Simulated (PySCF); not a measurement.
Compound: InMe2(malonaldehydate), C₅H₉InO₂.
Geometry (PBE0-D3(BJ)/def2-SVP, Å), atoms numbered from 1 in this order:
```
atom  x, y, z in Å
In1    0.847   -0.022    0.613
C2     0.240   -0.057    2.670
H3    -0.848    0.088    2.724
H4     0.737    0.738    3.244
H5     0.493   -1.027    3.122
C6     2.603   -0.049   -0.620
H7     2.299   -0.159   -1.671
H8     3.261   -0.886   -0.347
H9     3.163    0.890   -0.508
O10   -0.438    1.510   -0.318
C11   -1.446    1.301   -1.043
C12   -1.998    0.074   -1.433
C13   -1.511   -1.189   -1.069
O14   -0.517   -1.466   -0.348
H15   -1.961    2.209   -1.419
H16   -2.882    0.104   -2.072
H17   -2.072   -2.060   -1.465
```

Level of theory: PBE0-D3(BJ)/def2-SVP geometry optimisation, gas phase, def2 core potentials past Kr (PySCF).

(1) Which atoms are bound to In1, and at what distances?

(2) List the angles at In1.

(3) Describe the arrangement about In1 in numbers.

(4) What are the other bond lengths?

(5) Give some angles away from the centre.

(6) What are the rotational constants (commonest isotopes, rigid rotor)?

## Answers

(1) 4 atoms: C6 2.145 Å, C2 2.145 Å, O10 2.206 Å, O14 2.207 Å. The nearest atom not counted as bound is H7, at 2.71 Å (others tie with it).

(2) 
```
      angle  degrees  distance of the outer atoms (Å)
  C2–In1–C6    141.5                             4.05
 C2–In1–O10    104.5                             3.44
 C6–In1–O14    104.3                             3.44
 C6–In1–O10    104.1                             3.43
 C2–In1–O14    103.4                             3.42
O10–In1–O14     84.9                             2.98
```

(3) Angles from 84.9° to 141.5°; τ4 = (360° − α − β)/141° = 0.81 with α and β the two widest (0 for a square, 1 for a tetrahedron).

(4) C2–H3 and 5 like bonds 1.099 Å; O10–C11, C13–O14 1.259 Å; C11–C12, C12–C13 1.402 Å; C11–H15, C13–H17 1.109 Å; C12–H16 1.091 Å.

(5) In1–O10–C11 126.4°, O10–C11–C12 128.4°, C11–C12–C13 125.5°.

(6) A = 1992, B = 996.7, C = 972.3 MHz: a near-prolate asymmetric top.

Point group: C2 (tolerance 0.08 Å). Charge 0, singlet. No PBE0-D3(BJ)/def2-SVP frequencies stand behind this structure, so it isn't proved a minimum.

On one thread of an Arm Neoverse V2, shared host, this took 2.6 min wall and 0.70 GiB of memory at its peak. This is the geometry optimisation.

One conformer stands for the species.
